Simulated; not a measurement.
Results of a calculation; reference values are marked as such.
Ionisation of the mendelevium ion Md+, [Rn] 5f13 7s1, to Md2+, [Rn] 5f13, under several functionals. Scalar-relativistic Kohn-Sham, spin-polarised, spherical densities, finite nucleus; open shells are filled with parallel spins first (spin-orbit coupling, left out, can overturn this in heavy ions); a radial shooting solver on a logarithmic mesh with Libxc functionals.

| functional | E(Md+) (hartree) | Exc (hartree) | IE (eV) | -e(HOMO) (eV) | <r> HOMO (bohr) | IE error (eV) |
|---|---|---|---|---|---|---|
| Wu-Cohen GGA | -35606.1220 | -558.7079 | 12.905 | 10.076 | 3.411 | +0.505 |
| HCTH/407 | -35625.4771 | -578.7259 | 12.671 | 9.843 | 3.413 | +0.271 |
| r2SCAN | -35612.4761 | -560.8799 | 12.652 | 10.128 | 3.467 | +0.252 |
| BLYP | -35609.5691 | -562.0967 | 13.050 | 9.993 | 3.424 | +0.650 |
| AM05 | -35592.1514 | -544.9651 | 12.870 | 10.029 | 3.419 | +0.470 |
| OLYP | -35619.2063 | -572.1942 | 12.650 | 9.625 | 3.462 | +0.250 |
| XLYP | -35611.1560 | -563.6673 | 13.102 | 10.007 | 3.430 | +0.702 |
| exchange-only r2SCAN | -35605.9480 | -554.2576 | 12.012 | 9.564 | 3.560 | -0.388 |

NIST Atomic Spectra Database: 12.4 eV (semi-empirical). Closest: OLYP. The Delta-SCF values span 1.09 eV, the total energies 33.33 hartree. The highest occupied level is 7s. Open shells are spherical and high-spin; term and fine-structure splittings are not resolved. Spin-orbit splitting is averaged out at the scalar-relativistic level.

Cost: 16 timed runs behind this took 0.21 to 0.33 s of wall time each (median 0.24 s), on one thread (processor not recorded).
